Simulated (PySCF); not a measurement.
## Solvent effects on NMR parameters

Geometry:
```
atom   x (Å)   y (Å)   z (Å)
  C1  -1.483   2.504  -0.911
  C2  -1.268   1.315   0.002
  C3  -2.579   0.706   0.476
  O4  -0.507   0.373  -0.729
  C5   0.221  -0.555   0.014
  B6   0.691  -1.865  -0.712
  C7   2.051  -2.273  -0.056
  C8   2.222  -1.319   1.137
  C9   1.483  -0.042   0.733
 H10  -0.517   2.934  -1.214
 H11  -2.076   3.285  -0.413
 H12  -2.015   2.186  -1.821
 H13  -0.689   1.647   0.887
 H14  -2.410  -0.176   1.113
 H15  -3.182   0.390  -0.390
 H16  -3.162   1.432   1.063
 H17  -0.417  -1.036   0.808
 H18   0.107  -2.427  -1.606
 H19   2.772  -1.995  -0.858
 H20   2.242  -3.337   0.147
 H21   3.272  -1.132   1.412
 H22   1.739  -1.756   2.028
 H23   2.081   0.536   0.006
 H24   1.279   0.623   1.587
```

GIAO PBE0/pcSseg-1 in PySCF on one PBE0-D3(BJ)/def2-SVP conformer, non-relativistic, equivalent nuclei averaged. Solvents enter as an IEF-PCM continuum (cyclohexane with ε = 2.0, chloroform with ε = 4.7) around the gas-phase geometry. Shifts are referred to TMS, BF3·OEt2 computed in the same medium.

Gas phase, δ in ppm: C5 86.0, C2 69.6, C7 32.5, C9 30.9, C1 25.2, C8 24.4, C3 19.6, B6 87.7, H18 7.62, H13 3.42, H17 3.19, H24 2.33, H21 1.96, H20 1.91. Dipole moment 1.45 D.

Problem. How does each δ change in the continuum?

Solution. 
| atoms | environment | Δδ, cyclohexane | Δδ, chloroform |
| --- | --- | --- | --- |
| C5 | sp3 CH bonded to B and O | +0.3 | +0.6 |
| C2 | sp3 CH bonded to O | +0.4 | +0.7 |
| C7 | sp3 CH2 bonded to B | +0.3 | +0.6 |
| C9 | sp3 CH2 in a ring | +0.3 | +0.6 |
| C1 | methyl carbon | +0.2 | +0.3 |
| C8 | sp3 CH2 in a ring | +0.2 | +0.4 |
| C3 | methyl carbon | +0.2 | +0.4 |
| B6 | boron bonded to 2 C, H, in a 5-membered ring | +0.1 | +0.1 |
| H18 | hydrogen on a boron bonded to 2 C, in a 5-membered ring | -0.05 | -0.09 |
| H13 | hydrogen on an sp3 CH bonded to O | +0.04 | +0.09 |
| H17 | hydrogen on an sp3 CH bonded to B and O | +0.09 | +0.19 |
| H24 | hydrogen on an sp3 CH2 in a ring | +0.02 | +0.05 |
| H21 | hydrogen on an sp3 CH2 in a ring | 0.00 | 0.00 |
| H20 | hydrogen on an sp3 CH2 bonded to B | +0.01 | +0.01 |

Changes are relative to the gas phase. The dipole moment becomes 1.66 D in cyclohexane, 1.88 D in chloroform.

Problem. Which of the listed nuclei move most (in ppm), and what does the model miss? (N and O are left out, as their reference compounds move with the solvent too.)

Solution. C5 (sp3 CH bonded to B and O, +0.6 ppm) and C2 (sp3 CH bonded to O, +0.7 ppm) and C7 (sp3 CH2 bonded to B, +0.6 ppm) and C9 (sp3 CH2 in a ring, +0.6 ppm) in chloroform. A continuum only polarises the solute; specific hydrogen bonds, the anisotropy of aromatic solvents and changes of geometry or conformer are outside it.

Cost: 3 timed runs behind this (PBE0/pcSseg-1 NMR shielding; inputs of 24 atoms) needed 78 to 86 s of wall time each, on one thread of Arm Neoverse N1. The hosts were shared, so the times are rough.
